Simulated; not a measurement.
Reactions of C3H4OSi, SMILES `C#CC(=O)[SiH3]`.

Computed with an electronic-structure code on PBE0-D4/def2-TZVP structures; ΔE is electronic, products minus reactants. CBS: MP2 limit from def2 TZ/QZ plus the TZ coupled-cluster correction, frozen cores. This one scheme is used for every species, atoms too. Double bonds are as drawn, so ΔE can hold a change between cis and trans. DFT in def2-TZVPP. B3LYP here is the variant with VWN-RPA as its local correlation; programs differ in this. Open shells (•) are unrestricted, without spin–orbit coupling. Spin–orbit coupling would lower the free atoms: a little for C, O, Si. def2 core potentials past Kr. Bonds to Sn are less sure, by a few kJ/mol each and by 10 to 20 or more in all where they break to atoms, as the def2 sets lack core-valence functions. Each species was taken in one conformer, which may not be the lowest. Close contacts that the SMILES don't draw, and that count in the energies: S···Al 2.54 Å in `[AlH2][O]CS`; S···Al 2.50 Å in `[AlH2][O]CS[SiH3]`.

| reaction | B3LYP-D4 (kJ/mol) | r2SCAN-D4 (kJ/mol) | CCSD(T)/CBS(def2) (kJ/mol) |
| --- | --- | --- | --- |
| `C#CC(=O)[SiH3]` + `[AlH2][O]CS` → `[AlH2][O]CS[SiH3]` + `C#CC=O` | -70 | -72 | -74 |
| `C#CC(=O)[SiH3]` + `O[SiH2]F` → `O=C([SiH3])O[SiH2]F` + `C#C` | -29 | -31 | -31 |
| `C#CC(=O)[SiH3]` → `O=C=C=C[SiH3]` | -38 | -49 | -19 |
| `C#CC(=O)[SiH3]` + H₂ → `C#CC=O` + SiH₄ | -37 | -33 | -37 |
| `C#CC(=O)[SiH3]` + `O[Si]1(O)CO1` → `O[Si]1(O[SiH3])CO1` + `C#CC=O` | -119 | -114 | -120 |
| `C#CC(=O)[SiH3]` → 3 C• + 4 H• + O• + Si• | 3639 | 3649 | 3629 |
| `C#CC(=O)[SiH3]` + `BN=CO` → `B/N=C(/O)[SiH3]` + `C#CC=O` | -7 | -5 | -9 |
| `C#CC(=O)[SiH3]` + `C[S][Sn][OH]` → `C[S][Sn][O][SiH3]` + `C#CC=O` | -124 | -119 | -125 |
| `C#CC(=O)[SiH3]` + `C=NC=N` → `C=N/C=N/[SiH3]` + `C#CC=O` | -56 | -54 | -54 |
| `C#CC(=O)[SiH3]` + H₂S → `C#CC(=O)S` + SiH₄ | -18 | -25 | -11 |

Largest T1 diagnostic: 0.017, for `O=C=C=C[SiH3]`.

Wall times of runs on species here (2 to 12 atoms): PBE0-D4/def2-TZVPP single point (20 runs), 0.05 to 8 s each on 2 to 4 threads, plus one NVIDIA H100 GPU for 2 of the runs; PBE0-D4/def2-TZVP vibrational analysis (15 runs), 0.15 s to 3.9 min each on 2 to 4 threads. They ran on various AMD EPYC, Arm Neoverse and Intel Xeon processors (where recorded). Some hosts and some GPUs were shared, and the program was a development build.
